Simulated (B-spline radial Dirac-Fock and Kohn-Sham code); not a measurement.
Calculated with a radial B-spline solver, using relaxed Dirac-Fock hole states (ΔSCF) with Breit and QED corrections and a finite nucleus. Free atoms and ions in their tabulated ground configurations, energies from the vacuum level.

**Question.** Order these levels by binding energy, lowest first.
A. Lr²⁺ 3p3/2
B. Cs⁴⁺ 2p1/2
C. Sb⁴⁺ 2s
D. U⁺ 3s
E. Cf⁶⁺ 3p3/2
F. Er⁷⁺ 2p1/2

**Answer.** C (4759.9 eV), E (5225.6 eV), B (5413.4 eV), D (5571.6 eV), A (5892.8 eV), F (9383.6 eV).
